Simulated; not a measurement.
Molecule: C4 (charge 0, triplet). SMILES: [C][C][C][C]
Geometry: optimised at B3LYP-D3(BJ)/def2-TZVP.

Computed values are from the program. Frozen core in correlated methods unless marked; unrestricted references for open shells; no spin-orbit coupling. No relativistic terms. CBS marks a two-point X^-3 extrapolation of the correlation energy; Hartree-Fock from the larger set. [CCSD(T)-MP2]/basis is that difference in the basis named.

```json
{
  "atomisation energy De": "432.5 kcal/mol at RI-MP2/CBS(aug-cc-pVTZ,aug-cc-pVQZ)+[CCSD(T)-MP2]/aug-cc-pVTZ",
  "enthalpy of formation, 298 K (by atomisation, measured atoms)": "258.0 kcal/mol at RI-MP2/CBS(aug-cc-pVTZ,aug-cc-pVQZ)+[CCSD(T)-MP2]/aug-cc-pVTZ",
  "total_energy": "-151.8555 Eh at RI-MP2/CBS(aug-cc-pVTZ,aug-cc-pVQZ)+[CCSD(T)-MP2]/aug-cc-pVTZ",
  "dipole_moment": "0.00 D at CCSD(T)/aug-cc-pVDZ",
  "zero_point_energy": "8.3 kcal/mol at B3LYP-D3(BJ)/def2-TZVP, harmonic",
  "highest_harmonic_wavenumber": "2124 cm⁻¹ at B3LYP-D3(BJ)/def2-TZVP",
  "T1 diagnostic": "0.034 at CCSD/aug-cc-pVTZ"
}
```

The UHF reference is spin-contaminated (<S^2> 0.23 over the pure value in the largest basis).  The program attaches cautions to coupled-cluster runs of this state: large difference.
